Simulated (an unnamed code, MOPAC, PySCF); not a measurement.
Molecule: ICl, charge 0, multiplicity 1. SMILES: ClI
Coordinates optimised at B3LYP-D3(BJ)/def2-TZVP (unnamed code):
```
Cl
I 1 2.3447
```
Charge 0, spin multiplicity 1.

Wanted: vertical electron affinity to the doublet, in eV. Terms: UHF or UKS for open shells; spin-orbit terms left out; def2 sets with scalar-relativistic core potentials past Kr; each state is the SCF solution reached for its charge and spin; STO-3G and 3-21G all-electron and non-relativistic. First-principles rows: single points at B3LYP-D3(BJ) geometries (unnamed code). Semi-empirical rows: differences of heats of formation at the shared geometry for vertical values. Sets without +, aug- or the D of def2-TZVPD hold no diffuse functions, which anions need.

```
species             coefficient  E at B3LYP/STO-3G (unnamed code), Eh  E at M06-2X/def2-TZVPD (PySCF), Eh  heat of formation at AM1 (MOPAC), kcal/mol
------------------  -----------  ------------------------------  ----------------------------------  ------------------------------------------
charge -1, doublet           -1                     -7307.91934                          -757.88203                                      -48.34
charge 0, singlet            +1                     -7308.01707                          -757.82298                                       -1.34
```

 1 Eh = 27.2114 eV and 1 eV = 23.0605 kcal/mol.

**Question.** Work the quantity out at each level.

**Answer.** 
- B3LYP/STO-3G: the sum of coefficient times E is -0.09773 Eh, or -2.659 eV. Result: -2.66 eV.
- M06-2X/def2-TZVPD: the sum of coefficient times E is 0.05905 Eh, or 1.607 eV. Result: 1.61 eV.
- AM1: the sum of coefficient times heat of formation is 47.00 kcal/mol, or 2.04 eV.
